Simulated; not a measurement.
Species: Lv I. Configuration: [Rn] 5f14 6d10 7s2 7p4 (a chosen configuration; the ground configuration is not known).

Method: scalar-relativistic Kohn-Sham, PBE, spin-unpolarised, spherical densities, finite nucleus; Fermi nuclear charge, rms radius 6.12 fm (estimated from 0.836 A^(1/3) + 0.57 fm); computed with a radial shooting solver on a logarithmic mesh with Libxc functionals.

Energy parts (eV):
| part | energy |
|---|---|
| total | -1405336.77 |
| kinetic | 1924254.60 |
| electron-nucleus | -3802427.80 |
| Hartree | 492725.92 |
| exchange-correlation | -19889.49 |

Orbitals (lengths in bohr, moments of r in powers of bohr; r(max) is where P^2 peaks):
orbital  occ.  eigenvalue (eV)       <r>    r(max)
1s          2        -211997.0  0.009133  0.004747
2s          2        -43963.54   0.03842   0.03187
2p          6        -32115.67   0.03966   0.03033
3s          2        -11894.93    0.1009   0.09304
3p          6        -8750.932    0.1118    0.1030
3d         10        -6985.661    0.1037   0.08572
4s          2        -3467.868    0.2150    0.2066
4p          6        -2452.474    0.2447    0.2347
4d         10        -1782.099    0.2530    0.2379
4f         14        -1178.942    0.2392    0.1998
5s          2        -938.7994    0.4216    0.4100
5p          6        -597.7388    0.4928    0.4750
5d         10        -350.0150    0.5529    0.5212
6s          2        -190.9820    0.8412    0.7997
5f         14        -125.8693    0.6399    0.5658
6p          6         -94.3962     1.050    0.9736
6d         10         -26.4081     1.405     1.214
7s          2         -21.4799     1.956     1.737
7p          4          -5.2007     3.045     2.498

The highest occupied level is 7p at -5.201 eV. The electron density at the nucleus is 5.917e+07 e/bohr^3 (large components only). The density falls to 0.001 e/bohr^3 at r = 4.91 bohr.

Cost: the run behind this took 0.19 s (wall time) on one thread (processor not recorded).
